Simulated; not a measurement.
Reactions of CH₃ClMoOS (`[CH3][Mo](=[O])(=[S])[Cl]`).

Calculated with an electronic-structure code (gas phase, PBE0-D4/def2-TZVP geometries, no zero-point term in ΔE). CBS: MP2 limit from def2 TZ/QZ plus the TZ coupled-cluster correction, frozen cores. This one scheme is used for every species. Functionals use def2-TZVPP. B3LYP here is the variant with VWN-RPA as its local correlation; programs differ in this. def2 core potentials past Kr. For Mo, Y outer-core shells are correlated without core-valence functions, which leaves a few kJ/mol of doubt a bond. One conformer a species, not always the lowest.

```
                                                                                                  reaction  CCSD(T)/CBS(def2) (kcal/mol)
                                      `[CH3][Mo](=[O])(=[S])[Cl]` + H–F → `[CH3][Mo](=[O])([F])=[S]` + HCl                             ?
   `[CH3][Mo](=[O])(=[S])[Cl]` + `C[O][Y]([NH2])[O]C` → `[NH2][Mo](=[O])(=[S])[Cl]` + `C[O][Y]([CH3])[O]C`                           9.8
                                    `[CH3][Mo](=[O])(=[S])[Cl]` + NH₃ → `[CH3][Mo]([NH2])(=[O])=[S]` + HCl                          13.1
                                     `[CH3][Mo](=[O])(=[S])[Cl]` + NH₃ → `[NH2][Mo](=[O])(=[S])[Cl]` + CH₄                         -19.8
                                      `[CH3][Mo](=[O])(=[S])[Cl]` + HCl → `[O]=[Mo](=[S])([Cl])[Cl]` + CH₄                             ?
                `[CH3][Mo](=[O])(=[S])[Cl]` + `O[SiH](O)CF` → `[CH3][Mo](=[O])([OH])=[S]` + `O[SiH](Cl)CF`                           9.0
`[CH3][Mo](=[O])(=[S])[Cl]` + `O[CH2][Al]([OH])[Cl]` → `[O]=[Mo]([OH])(=[S])[Cl]` + `C[CH2][Al]([OH])[Cl]`                         -38.1
                                     `[CH3][Mo](=[O])(=[S])[Cl]` + H₂O → `[CH3][Mo](=[O])([OH])=[S]` + HCl                             ?
                                      `[CH3][Mo](=[O])(=[S])[Cl]` + H₂O → `[O]=[Mo]([OH])(=[S])[Cl]` + CH₄                         -22.6
```

Fill in the missing values. (Best estimate.)

The program gave: `[CH3][Mo](=[O])(=[S])[Cl]` + H–F → `[CH3][Mo](=[O])([F])=[S]` + HCl: +4.7 kcal/mol; `[CH3][Mo](=[O])(=[S])[Cl]` + HCl → `[O]=[Mo](=[S])([Cl])[Cl]` + CH₄: -31.3 kcal/mol; `[CH3][Mo](=[O])(=[S])[Cl]` + H₂O → `[CH3][Mo](=[O])([OH])=[S]` + HCl: +9.2 kcal/mol.

Largest T1 diagnostic: 0.025, for `[CH3][Mo](=[O])([F])=[S]`, so its coupled-cluster energy is less sure.

Wall-clock times of runs on species here (2 to 15 atoms): PBE0-D4/def2-TZVPP single point (18 runs), 0.15 to 6 s each on 2 to 4 threads, plus one NVIDIA H100 GPU for 2 of the runs; PBE0-D4/def2-TZVP relaxation (18 runs), 0.65 to 64 s each on 2 to 4 threads, plus one NVIDIA H100 GPU for 3 of the runs; CCSD(T)/def2-TZVPP single point (18 runs), 0.25 s to 5 min each on 2 to 4 threads, plus one NVIDIA H100 GPU for 3 of the runs; PBE0-D4/def2-TZVP vibrational analysis (13 runs), 0.8 s to 2.9 min each on 2 to 4 threads, plus one NVIDIA H100 GPU for one of the runs. They ran on various AMD EPYC, Arm Neoverse and Intel Xeon processors (where recorded). Some hosts and some GPUs were shared, so the times are rough. The program was a development build.
